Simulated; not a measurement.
Cartesian coordinates in Å:
```
C 0.516 -0.206 1.536
Si -0.704 -0.450 0.163
I -2.793 0.758 0.615
C -0.052 0.242 -1.466
N 1.130 0.701 -1.485
H 0.749 0.854 1.648
H 1.442 -0.734 1.293
H 0.122 -0.588 2.479
H -1.091 -1.872 -0.024
H -0.706 0.241 -2.351
H 1.386 1.055 -2.410
```

Charge 0, multiplicity 1. I: def2 effective core potential.

Question: List the PBE/def2-TZVPP orbital energies in eV. (Best estimate.)

Answer: Computed: Occupied: -1780.32, -380.74, -270.21, -268.82, -179.65, -138.00, -127.01, -126.80, -126.80, -94.81, -94.70, -94.69, -49.12, -49.05, -49.05, -48.88, -48.88, -22.79, -17.83, -17.15, -15.28, -12.63, -12.21, -10.31, -10.26, -8.99, -8.83, -8.34, -7.96, -6.60, -6.44, -6.06. Lowest empty: -2.34, -0.83, -0.01, 0.38, 0.79, 1.21, 1.45, 2.00.
